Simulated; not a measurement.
Cd7+, configuration [Kr] 4d5 (the NIST ground configuration). All-electron calculation, Dirac Kohn-Sham, LDA (Slater exchange, VWN5 correlation), spin-unpolarised, spherical densities, finite nucleus; open shells are shared between the two j in proportion to 2j + 1; Fermi nuclear charge, rms radius 4.6087 fm. Program: a radial shooting solver on a logarithmic mesh with Libxc functionals.

Unscreened Slater integrals over Kohn-Sham orbitals (eV). Large and small components are both included. Empty in this configuration: 5s1/2.

\begin{tabular}{lr}
integral & value \\ \hline
F0(4d5/2,4d5/2) & 23.279 \\
F2(4d5/2,4d5/2) & 11.934 \\
F4(4d5/2,4d5/2) & 7.9675 \\
F0(4d5/2,4d3/2) & 23.373 \\
F2(4d5/2,4d3/2) & 11.978 \\
G2(4d5/2,4d3/2) & 11.969 \\
G4(4d5/2,4d3/2) & 7.9906 \\
F0(4d5/2,4p3/2) & 24.750 \\
F2(4d5/2,4p3/2) & 12.685 \\
G1(4d5/2,4p3/2) & 16.128 \\
G3(4d5/2,4p3/2) & 10.032 \\
F0(4d5/2,4p1/2) & 25.033 \\
G3(4d5/2,4p1/2) & 10.010 \\
F0(4d5/2,5s1/2) & 15.876 \\
G2(4d5/2,5s1/2) & 2.3611 \\
F0(4d3/2,4d3/2) & 23.468 \\
F2(4d3/2,4d3/2) & 12.023 \\
F0(4d3/2,4p3/2) & 24.865 \\
F2(4d3/2,4p3/2) & 12.760 \\
G1(4d3/2,4p3/2) & 16.232 \\
G3(4d3/2,4p3/2) & 10.101 \\
F0(4d3/2,4p1/2) & 25.153 \\
G1(4d3/2,4p1/2) & 16.267 \\
F0(4d3/2,5s1/2) & 15.901 \\
G2(4d3/2,5s1/2) & 2.3151 \\
F0(4p3/2,4p3/2) & 26.575 \\
F2(4p3/2,4p3/2) & 14.002 \\
F0(4p3/2,4p1/2) & 26.934 \\
G2(4p3/2,4p1/2) & 14.141 \\
F0(4p3/2,5s1/2) & 16.269 \\
G1(4p3/2,5s1/2) & 1.5032 \\
F0(4p1/2,4p1/2) & 27.313 \\
F0(4p1/2,5s1/2) & 16.343 \\
G1(4p1/2,5s1/2) & 1.4627 \\
F0(5s1/2,5s1/2) & 13.373 \\
\end{tabular}

Cost: the run behind this took 0.1 s on one thread (processor not recorded).
